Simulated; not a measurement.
Correlation energies from several functionals, in hartree. Species: He [He]; Ho26+ [Kr] 4d5; Bi [Hg] 6p3; Am2+ [Rn] 5f7; Tc2+ [Kr] 4d5. Method: non-relativistic Kohn-Sham, exchange-only PBE, spin-polarised, spherical densities, point nucleus; computed with a radial shooting solver on a logarithmic mesh with Libxc functionals. Every spin shell is full or empty, so the densities are truly spherical. Functionals are evaluated on that one density, not self-consistently.

functional         He    Ho26+       Bi     Am2+     Tc2+
PW92         -0.11146  -4.6847  -8.6246  -9.9546  -3.8575
VWN5         -0.11184  -4.7031  -8.6599  -9.9941  -3.8754
PZ           -0.11128  -4.6826  -8.6309  -9.9583  -3.8495
Wigner      -0.095423  -2.1824  -4.4144  -4.9721  -2.0895
PBE         -0.040731  -2.3972  -5.0881  -5.9376  -2.1047
PBEsol      -0.051265  -2.7320  -5.6938  -6.6230  -2.3919
P86         -0.042670  -2.8371  -5.7189  -6.6534  -2.3835
OP (B88)    -0.050885  -2.2166  -4.3832  -5.0357  -1.9589
TPSS        -0.042051  -2.4019  -5.0837  -5.9346  -2.1049
SCAN        -0.037627  -2.3891  -5.1200  -5.9915  -2.0973

Cost: 5 timed runs behind this took 0.11 to 0.46 s of wall time each (median 0.27 s), on one thread (processor not recorded).
